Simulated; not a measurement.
Family: Si29H36, surface. All species are isolated molecules in the gas phase. Each species was relaxed from one start; no search for lower structures was made at this level.

The HOMO from two functionals at the same geometries (PBE-D3(BJ)/def2-SVP), both: PBE-D3(BJ)/def2-SVP and CAM-B3LYP-D3(BJ)/def2-SVP.

```json
[
 {"species": "unchanged dot (Si29H36 nanodot)", "CAM-B3LYP-D3(BJ)/def2-SVP (eV)": "-8.24"},
 {"species": "one SiH2 replaced by Si=O (Si29H34O (one Si=O double bond))", "CAM-B3LYP-D3(BJ)/def2-SVP (eV)": "-7.69"},
 {"species": "one SiH2 replaced by Si=S (Si29H34S (one Si=S double bond))", "CAM-B3LYP-D3(BJ)/def2-SVP (eV)": "-7.17"},
 {"species": "one H replaced by F (Si29H35-F)", "CAM-B3LYP-D3(BJ)/def2-SVP (eV)": "-8.27"},
 {"species": "one H replaced by Cl (Si29H35-Cl)", "CAM-B3LYP-D3(BJ)/def2-SVP (eV)": "-8.25"},
 {"species": "one H replaced by OH (Si29H35-OH)", "CAM-B3LYP-D3(BJ)/def2-SVP (eV)": "-8.11"},
 {"species": "one H replaced by CH3 (Si29H35-CH3)", "CAM-B3LYP-D3(BJ)/def2-SVP (eV)": "-8.17"},
 {"species": "one H replaced by NH2 (Si29H35-NH2)", "CAM-B3LYP-D3(BJ)/def2-SVP (eV)": "-7.89"},
 {"species": "one H replaced by SH (Si29H35-SH)", "CAM-B3LYP-D3(BJ)/def2-SVP (eV)": "-7.96"},
 {"species": "one H replaced by vinyl (Si29H35-vinyl)", "CAM-B3LYP-D3(BJ)/def2-SVP (eV)": "-8.11"}
]
```

Question: What does PBE-D3(BJ)/def2-SVP give for each?

Answer: 
- unchanged dot (Si29H36 nanodot): -6.21
- one SiH2 replaced by Si=O (Si29H34O (one Si=O double bond)): -5.47
- one SiH2 replaced by Si=S (Si29H34S (one Si=S double bond)): -5.13
- one H replaced by F (Si29H35-F): -6.21
- one H replaced by Cl (Si29H35-Cl): -6.20
- one H replaced by OH (Si29H35-OH): -6.02
- one H replaced by CH3 (Si29H35-CH3): -6.14
- one H replaced by NH2 (Si29H35-NH2): -5.64
- one H replaced by SH (Si29H35-SH): -5.81
- one H replaced by vinyl (Si29H35-vinyl): -6.09
Over these rows, drawn at random from the members with no instability flagged (it was tested for open shells, ions and some series alone), PBE minus CAM-B3LYP-D3(BJ): mean +2.09 eV, from +2.02 eV to +2.25 eV.
